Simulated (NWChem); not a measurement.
System: InH4OCl; SMILES of its parts O.[Cl][InH2]

NWChem input:

```
start job
memory heap 200 mb stack 900 mb global 1100 mb
geometry units angstroms
  In    -0.418738    -0.565634     0.053390
  H     -0.934588    -1.209841     1.555406
  H     -0.694562    -0.960618    -1.598687
  Cl     0.355284     1.730153     0.281717
  O      1.934360    -0.854215     0.132399
  H      2.070224     0.107465     0.251019
  H      2.352428    -1.069840    -0.711257
end
basis spherical
  * library def2-svp
end
ecp
  In library def2-ecp
end
dft
  xc becke88 lyp
  iterations 150
end
driver
  maxiter 120
end
task dft optimize
dft
  grid fine
  convergence energy 1d-8 density 1d-7
end
task dft freq numerical
```

Excerpt of the output:

```
             Northwest Computational Chemistry Package (NWChem) 7.3.0
             --------------------------------------------------------

 C1  symmetry detected

                             Geometry "geometry" -> ""
                             -------------------------

 Output coordinates in angstroms (scale by  1.889725989 to convert to a.u.)

  No.       Tag          Charge          X              Y              Z
 ---- ---------------- ---------- -------------- -------------- --------------
    1 In                  49.0000    -0.30102182    -0.58427578     0.00349704
    2 H                    1.0000    -0.60875743    -1.21058323     1.56880650
    3 H                    1.0000    -0.42157556    -1.20070478    -1.59866766
    4 Cl                  17.0000    -0.28039388     1.84912636     0.00037648
    5 O                    8.0000     2.02437310    -0.12027760     0.06543074
    6 H                    1.0000     1.85369762     0.84284198     0.09050486
    7 H                    1.0000     2.49841572    -0.27496834    -0.76184479

 Effective nuclear repulsion energy (a.u.)     365.4492544353

                                Z-matrix (autoz)
                                --------

 Units are Angstrom for bonds and degrees for angles

[...]

      ----------------------
      Optimization converged
      ----------------------

  Step       Energy      Delta E   Gmax     Grms     Xrms     Xmax
  ---- ---------------- -------- -------- -------- -------- --------
@   10    -727.72056736 -1.2D-07  0.00004  0.00002  0.00077  0.00152
                                     ok       ok       ok       ok

                                Z-matrix (autoz)
                                --------

 Units are Angstrom for bonds and degrees for angles

[...]

 Rotational Constants
 --------------------
 A=   0.172028 cm-1  (  0.247505 K)
 B=   0.096626 cm-1  (  0.139020 K)
 C=   0.064686 cm-1  (  0.093067 K)

 Temperature                      =   298.15K
 frequency scaling parameter      =   1.0000

 Zero-Point correction to Energy  =   23.060 kcal/mol  (  0.036748 au)
 Thermal correction to Energy     =   27.004 kcal/mol  (  0.043034 au)
 Thermal correction to Enthalpy   =   27.597 kcal/mol  (  0.043978 au)

 Total Entropy                    =   80.007 cal/mol-K
   - Translational                =   41.279 cal/mol-K (mol. weight = 169.8992)
   - Rotational                   =   26.797 cal/mol-K (symmetry #  =        1)
   - Vibrational                  =   11.931 cal/mol-K

 Cv (constant volume heat capacity) =   20.553 cal/mol-K
   - Translational                  =    2.979 cal/mol-K
   - Rotational                     =    2.979 cal/mol-K
   - Vibrational                    =   14.594 cal/mol-K

[normal modes left out]

 ----------------------------------------------------------------------------
 Normal Eigenvalue ||           Projected Infra Red Intensities
  Mode   [cm**-1]  || [atomic units] [(debye/angs)**2] [(KM/mol)] [arbitrary]
 ------ ---------- || -------------- ----------------- ---------- -----------
    1       -0.000 ||    0.002496           0.058         2.434       0.382
    2       -0.000 ||    0.000913           0.021         0.890       0.140
    3       -0.000 ||    0.000135           0.003         0.131       0.021
    4       -0.000 ||    0.000396           0.009         0.386       0.061
    5       -0.000 ||    0.000008           0.000         0.008       0.001
    6        0.000 ||    0.001331           0.031         1.298       0.204
    7      140.455 ||    0.018522           0.427        18.056       2.836
    8      235.185 ||    0.024949           0.576        24.321       3.819
    9      284.845 ||    0.055129           1.272        53.743       8.440
   10      289.780 ||    0.004967           0.115         4.842       0.760
   11      312.737 ||    0.055933           1.290        54.526       8.563
   12      390.587 ||    0.023942           0.552        23.340       3.665
   13      512.233 ||    0.170372           3.931       166.087      26.083
   14      551.012 ||    0.071504           1.650        69.706      10.947
   15      571.173 ||    0.129659           2.991       126.398      19.850
   16      718.792 ||    0.214547           4.950       209.152      32.846
   17     1579.231 ||    0.041839           0.965        40.786       6.405
   18     1726.959 ||    0.093559           2.158        91.206      14.323
   19     1760.566 ||    0.219744           5.070       214.217      33.641
   20     3392.462 ||    0.159930           3.690       155.908      24.484
   21     3672.193 ||    0.081841           1.888        79.783      12.529
 ----------------------------------------------------------------------------
```

Level: BLYP/def2-SVP with def2 effective core potentials on In. def2 effective core potentials on In; no spin-orbit coupling.
